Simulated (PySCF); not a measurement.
**Finite-field polarisability of N⁺ (nitrogen, charge +1)**

[He] 2s2 2p2, high-spin 3P determinant. Computed with PySCF 2.14 in aug-cc-pwCVDZ, with no relativity, point nucleus. Frozen: 1s2. Energy changes in a uniform field (μhartree):

| axis | F (au) | HF | MP2 | CCSD | CCSD(T) |
| --- | --- | --- | --- | --- | --- |
| x | 0.007 | -98.587 | -90.006 | -89.733 | -89.976 |
| x | 0.014 | -394.328 | -360.092 | -358.961 | -359.931 |
| y | 0.0071 | -99.018 | -95.104 | -93.239 | -93.352 |
| y | 0.0142 | -396.092 | -380.464 | -373.011 | -373.464 |

By symmetry the remaining axis equals y.

Derive α along x at CCSD(T) from the two fields.

With ΔE = −αF²/2 − γF⁴/24, α = −(16 ΔE(F) − ΔE(2F))/(6F²) = 3.672 bohr³.

And the mean polarisability at each level?

The components xx, yy, zz at CCSD(T) are 3.672, 3.704, 3.704, the third axis being equal by symmetry to one of the two computed. Means: HF 3.960, MP2 3.740, CCSD 3.687, CCSD(T) 3.693 bohr³.

A double-zeta set is small for polarisabilities.
